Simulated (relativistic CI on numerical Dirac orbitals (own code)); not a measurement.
**Am⁶⁺: 5f valence photoemission**

Computed with this model: Dirac-Coulomb-Breit CI, orbitals from a KLI potential per configuration, model QED, valence Slater integrals scaled by 0.8, multiplet model of photoemission in the sudden approximation; configurations [Rn] 5f3 → [Rn] 5f2; 300 K; Lorentzian 0.14 eV and Gaussian 0.3 eV FWHM. Energies are those of the free ion, without screening or charge transfer. The energies are binding energies and can lie tens of eV above those of solids. S is read from ⟨S²⟩ = S(S + 1).

free ion: ground-state S = 1.35, centroid 86.97 eV. Peaks (eV, height): 86.7 (100), 87.6 (30).

Strongest unbroadened transitions for free ion:

```
Energy (eV)  Relative strength
      86.72              100.0
      87.58               28.1
      88.08                4.5
      88.61                0.4
      88.64                1.0
      89.18                0.1
      90.16                0.0
      90.89                0.0
```
